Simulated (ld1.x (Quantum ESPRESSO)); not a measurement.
revPBE RRKJ dataset for Ac (Z = 89), scalar-relativistic all-electron reference.

```json
{
 "Element": "actinium (Ac)",
 "Generator": "ld1.x (Quantum ESPRESSO) 7.5",
 "Type": "norm-conserving RRKJ (Kleinman–Bylander form)",
 "Functional": "revPBE",
 "Relativity": "scalar-relativistic",
 "Frozen core": "[Xe] 4f14 5d10 6s2",
 "Valence charge": "9",
 "Reference configuration": "6p6 6d1 7s1.75 7p0.25",
 "Partial waves": "7s (bound): rc 4.00 bohr; 6p (bound): rc 2.05 bohr; 6d (bound): rc 4.15 bohr; 5f channel at 0.15 Ry: rc 4.00 bohr",
 "Local potential": "all-electron potential smoothed inside 2.20 bohr (lloc = -2)",
 "Core correction": "Bessel-smoothed model core inside 1.35 bohr",
 "rho0": "0.02"
}
```

Occupied shells without a wave of their own: 7p. They enter only through the test configuration that unscreens the potential, and ld1.x also counts them in the model core charge.

Question: Does the generator finish with these settings?

Answer: No. ld1.x (Quantum ESPRESSO) 7.5 stopped with "compute_chi: n is too large": the Bessel-function wave could not be built (negative determinant in compute_phi), and the routine for χ then failed on it.

Timing: the calculation behind this lasted 0.15 s of wall time on one thread (processor not recorded).
